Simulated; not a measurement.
Zr, 40 electrons, occupied as [Kr] 4d2 5s2. Calculated with a radial shooting solver on a logarithmic mesh with Libxc functionals: scalar-relativistic Kohn-Sham, MS2 meta-GGA, spin-polarised, spherical densities, finite nucleus; open shells are filled with parallel spins first (spin-orbit coupling, left out, can overturn this in heavy ions); meta-GGA in the generalised Kohn-Sham scheme; Fermi nuclear charge, rms radius 4.2694 fm.

Normalised radial functions P(r) = r R(r), r in bohr:

| r | 4s down | 5s down | 4d up |
|---|---|---|---|
| 0.005405 | 0.1218 | 0.0326 | 0.0001 |
| 0.007267 | 0.1489 | 0.0399 | 0.0001 |
| 0.009693 | 0.1754 | 0.0470 | 0.0003 |
| 0.01303 | 0.1983 | 0.0531 | 0.0007 |
| 0.01752 | 0.2089 | 0.0559 | 0.0015 |
| 0.02337 | 0.1963 | 0.0526 | 0.0032 |
| 0.03142 | 0.1465 | 0.0392 | 0.0070 |
| 0.04224 | 0.0484 | 0.0129 | 0.0146 |
| 0.05634 | -0.0907 | -0.0244 | 0.0291 |
| 0.07574 | -0.2470 | -0.0663 | 0.0558 |
| 0.1018 | -0.3458 | -0.0925 | 0.0997 |
| 0.1358 | -0.2972 | -0.0789 | 0.1606 |
| 0.1826 | -0.0478 | -0.0113 | 0.2342 |
| 0.2436 | 0.3074 | 0.0839 | 0.2916 |
| 0.3275 | 0.5440 | 0.1442 | 0.2932 |
| 0.4403 | 0.3909 | 0.0952 | 0.1954 |
| 0.5872 | -0.1443 | -0.0557 | -0.0060 |
| 0.7895 | -0.7710 | -0.2112 | -0.2825 |
| 1.061 | -1.0521 | -0.2183 | -0.5398 |
| 1.416 | -0.8703 | -0.0387 | -0.6734 |
| 1.903 | -0.4594 | 0.2511 | -0.6633 |
| 2.559 | -0.1521 | 0.4919 | -0.5393 |
| 3.413 | -0.0307 | 0.5663 | -0.3735 |
| 4.589 | -0.0039 | 0.4613 | -0.2093 |
| 6.12 | -0.0002 | 0.2633 | -0.0918 |
| 8.229 | 0.0000 | 0.0986 | -0.0282 |
| 11.06 | 0.0000 | 0.0228 | -0.0056 |

4s down: eigenvalue -55.374 eV, 3 radial nodes at r = 0.0471, 0.190, 0.550 bohr, <r> = 1.21 bohr, 90 % of the charge inside 1.76 bohr. 5s down: eigenvalue -4.106 eV, 4 radial nodes at r = 0.0470, 0.189, 0.535, 1.48 bohr, <r> = 3.92 bohr, 90 % of the charge inside 5.81 bohr. 4d up: eigenvalue -4.104 eV, 1 radial node at r = 0.583 bohr, <r> = 2.26 bohr, 90 % of the charge inside 3.74 bohr.

Run time: the run behind this needed 0.33 s (wall time) on one thread (processor not recorded).
